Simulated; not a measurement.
CH3AlF2Si (`F[C@@H]1[AlH][Si@@H]1F`). The species carries charge 0 and has multiplicity 1.

Cartesian coordinates in Å:
```
F 0.659 0.384 2.078
C 0.421 0.325 0.734
Al -0.453 1.260 -0.735
Si -0.168 -1.077 -0.379
F -1.559 -1.752 0.070
H 1.397 0.437 0.166
H -1.020 2.651 -1.237
H 0.722 -2.228 -0.698
```

(1) What are the harmonic wavenumbers in cm⁻¹ at PBE0-D4/def2-TZVP (finite differences of forces, unscaled)? (An estimate is asked.)

(2) Is this a minimum?

(3) Give the ideal-gas thermochemistry at 298.15 K and 1 bar (rigid rotor, harmonic oscillator; point group C1, symmetry number 1).

(4) And at 400, 500, 600, 800 and 1000 K?

Answers

(1) Computed: 141, 155, 243, 318, 370, 442, 463, 519, 658, 678, 746, 842, 879, 1149, 1250, 1927, 2185, 2709.

(2) Yes, all 18 modes are real.

(3) Zero-point energy 93.8 kJ/mol; H(298) − E = 113.6 kJ/mol; entropy 336.8 J/(mol·K), of which translation 167.3, rotation 114.6, vibration 54.9; G(298) − E = 13.1 kJ/mol.

(4) 
| T (K) | H − E (kJ/mol) | S (J/mol/K) | G − E (kJ/mol) |
| --- | --- | --- | --- |
| 400 | 125.0 | 369.6 | -22.9 |
| 500 | 137.5 | 397.6 | -61.3 |
| 600 | 151.1 | 422.3 | -102.3 |
| 800 | 180.4 | 464.4 | -191.1 |
| 1000 | 211.7 | 499.2 | -287.5 |

Wall-clock times of runs on this molecule (8 atoms): PBE0-D4/def2-TZVP relaxation, 72 s; PBE0-D4/def2-TZVP vibrational analysis, 4.6 min. They ran on 2 threads of Arm Neoverse N1. The hosts were shared, so the times are rough. The program was a development build.
